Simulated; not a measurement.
Ideal-gas functions of `[Se]=[C]1[O][AlH]1` at 800 K and 1 bar, from a frequency run at PBE0-D4/def2-TZVP.

Molar mass 134.96 g/mol, point group Cs (symmetry number 1), electronic degeneracy 1, moments of inertia 22.975, 317.517, 340.491 u Å². Harmonic wavenumbers (cm⁻¹, unscaled): 262, 268, 359, 420, 437, 666, 942, 1276, 1968.

Use S(trans) = R[1.5 ln M + 2.5 ln T − 1.1517]; rotational temperatures θ = 24.2544 K / I; S(rot) = R[ln(√π/σ · √(T³/θAθBθC)) + 1.5]; for each mode x = 1.438777 ν̃/T, S = R[x/(eˣ − 1) − ln(1 − e⁻ˣ)] and H = RT x/(eˣ − 1); 1 cm⁻¹ = 0.0119627 kJ/mol; R = 8.31446 J/(mol·K).

Problem. By hand: the entropy, in J/(mol·K).

Solution. Translation 190.5. Rotation: θ = 1.0557, 0.0764, 0.0712 K, giving 122.0. Vibration, mode by mode: 14.65, 14.46, 12.09, 10.84, 10.53, 7.29, 4.86, 3.02, 1.12, in all 78.9. Electronic 0.0. Sum 391.4 J/(mol·K).

Problem. By hand: H − E and G − E in kJ/mol, counted from the electronic energy.

Solution. Zero-point energy ½ × 6598 × 0.0119627 = 39.5; thermal vibration 32.3; translation, rotation and pV give 4 RT = 26.6. H − E = 98.4 kJ/mol, and G − E = 98.4 − 800 × 391.4/1000 = -214.7 kJ/mol.

Vibration gives 20 % of the entropy.

Wall times of runs on this molecule (5 atoms): PBE0-D4/def2-TZVP relaxation, 31 s; PBE0-D4/def2-TZVP vibrational analysis, 81 s. They ran on 2 threads of Arm Neoverse V1. The hosts were shared with other jobs. The program was a development build.
